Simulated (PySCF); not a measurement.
C5H14O2Si, charge +1, doublet, at a GFN2-xTB geometry (a state made from the parent by changing its charge; the spin is typed, not shown lowest); HF/STO-3G (PySCF).

A correct input:

Here is a job for PySCF.
```python
from pyscf import gto, scf

mol = gto.M(
    atom='''
Si   -0.07034007   -0.46692107    0.40875854
C    -0.61302602   -1.95038314   -0.74377707
O    -1.00321190    0.79676918    0.12855976
C    -2.28898493    1.30687439    0.36180109
C    -3.12653104    0.46283763    1.29526504
O     1.45794344   -0.20060105    0.04953381
C     2.35617708    0.69367005   -0.53632477
C     3.44830266   -0.03606383   -1.28996880
H    -0.01774519   -0.97938541    1.77322163
H    -0.72023187   -1.57524031   -1.75604878
H    -1.55496523   -2.34817324   -0.38814646
H     0.15417414   -2.71270128   -0.70155497
H    -2.15230730    2.31711684    0.76924125
H    -2.77826170    1.41322442   -0.61508112
H    -3.29201733   -0.52752380    0.87706454
H    -4.08968189    0.93967479    1.45101689
H    -2.63094844    0.35364887    2.25806251
H     1.81687508    1.39740034   -1.18153583
H     2.80029083    1.28413498    0.27996857
H     3.02431077   -0.59883476   -2.11962525
H     4.16673149    0.67926440   -1.67821299
H     3.96505903   -0.73666629   -0.63771100
''',
    basis='sto-3g',
    charge=1,
    spin=1,
    verbose=3,
)

mf = scf.UHF(mol)
mf.kernel()
```

It converges to -628.27576 Eh.

Edit:
```diff
-H    -4.08968189    0.93967479    1.45101689
+H    -4,08968189    0.93967479    1.45101689
```

**Question.** What does the program do after this edit?

**Answer.** A coordinate of atom 16 has a decimal comma. The run doesn't converge: `SCF not converged.`.

Edit:
```diff
     basis='sto-3g',
-    charge=1,
+    charge=2,
     spin=1,
```

**Question.** What does the program do after this edit?

**Answer.** The charge was typed as 2. The run stops with an error: `RuntimeError: Electron number 72 and spin 1 are not consistent`.

Edit:
```diff
 mf = scf.UHF(mol)
+mf.max_cycle = 3
 mf.kernel()
```

**Question.** What happens when this is run?

**Answer.** max_cycle is too small for the SCF. The run doesn't converge: `SCF not converged.`.

Edit:
```diff
-H    -4.08968189    0.93967479    1.45101689
+H    -4.08968189    0.93967479
```

**Question.** Predict the outcome of the edited job.

**Answer.** The z coordinate of atom 16 was lost. The run stops with an error: `ValueError: Coordinates error in H    -4.08968189    0.93967479`.
